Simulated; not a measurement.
Bi2+, 81 electrons, occupied as [Hg] 6p1.

All-electron calculation, scalar-relativistic Kohn-Sham, BLYP, spin-unpolarised, spherical densities, finite nucleus; Fermi nuclear charge, rms radius 5.5211 fm. Program: a radial shooting solver on a logarithmic mesh with Libxc functionals.

Energy parts (eV):
| part | energy |
|---|---|
| total | -585711.61 |
| kinetic | 663860.14 |
| electron-nucleus | -1462192.19 |
| Hartree | 223369.85 |
| exchange-correlation | -10749.41 |

Orbitals (lengths in bohr, moments of r in powers of bohr; <r^-3> diverges for s and p1/2; r(max) is where P^2 peaks):
| orbital | occ. | eigenvalue (eV) | <r^-3> | r(max) | <r^2> |
|---|---|---|---|---|---|
| 1s | 2 | -90643.13 | - | 0.009662 | 0.0003463 |
| 2s | 2 | -16302.17 | - | 0.05620 | 0.005245 |
| 2p | 6 | -13954.36 | 31040 | 0.04690 | 0.004485 |
| 3s | 2 | -3948.308 | - | 0.1585 | 0.03370 |
| 3p | 6 | -3277.182 | 7233 | 0.1588 | 0.03501 |
| 3d | 10 | -2601.376 | 871.5 | 0.1294 | 0.02901 |
| 4s | 2 | -919.3572 | - | 0.3558 | 0.1605 |
| 4p | 6 | -699.3546 | 1791 | 0.3759 | 0.1841 |
| 4d | 10 | -447.4209 | 191.5 | 0.3814 | 0.2059 |
| 4f | 14 | -169.9982 | 39.36 | 0.3419 | 0.2322 |
| 5s | 2 | -175.0702 | - | 0.7703 | 0.7728 |
| 5p | 6 | -113.2002 | 343.9 | 0.8597 | 1.012 |
| 5d | 10 | -44.2973 | 24.46 | 1.032 | 1.738 |
| 6s | 2 | -30.6422 | - | 1.836 | 4.818 |
| 6p | 1 | -19.2170 | 37.02 | 2.287 | 7.795 |
| 6d | 0 | -8.9102 | 1.646 | 3.635 | 19.62 |
| 7s | 0 | -10.0934 | - | 4.428 | 24.97 |

The highest occupied level is 6p at -19.217 eV. The electron density at the nucleus is 3.215e+06 e/bohr^3 (large components only). The density falls to 0.001 e/bohr^3 at r = 3.94 bohr. Summed over all electrons, <r^2> = 49.77 bohr^2, which gives a Langevin (diamagnetic) susceptibility term of -39.4 x 10^-6 cm^3/mol.

The run behind this took 0.29 s of wall time on one thread (processor not recorded).
